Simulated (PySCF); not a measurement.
A GIAO shielding run with PySCF 2.14 (density fitting, non-relativistic, gas phase) on SMILES FC(F)(F)c1ccc(S)s1, C5H3F3S2:

```
$ OMP_NUM_THREADS=1 python probes_run.py task.json out

{"job": {"kind": "nmr", "xc": "PBE0", "basis": "pcSseg-1"}, "charge": 0, "multiplicity": 1}
F     -2.975597    -0.414599     0.361758
C     -2.128132     0.618239     0.259812
F     -2.341943     1.397232     1.337443
F     -2.534288     1.343319    -0.799945
C     -0.720984     0.161484     0.145076
C     -0.265380    -1.124358     0.136334
C      1.132662    -1.205166     0.013357
C      1.721815     0.024907    -0.069907
S      3.435833     0.331425    -0.230953
S      0.563725     1.312656     0.001583
H     -0.913192    -1.978257     0.215699
H      1.683925    -2.126136    -0.013428
H      3.337168     1.659740    -0.253147
```

Hardware: 1 thread of an Arm Neoverse N1, shared host. The job also computes population analyses, field gradients, ring-centre shieldings.

Q: How large is the calculation?

A: 92 electrons, 199 basis functions and 1078 auxiliary functions.

Q: How long does it take, and how much memory does it need?

A: 63 s of wall time, with 15 SCF cycles and 5 response iterations; peak memory 0.91 GiB. Times on a shared host scatter by some tens of per cent.
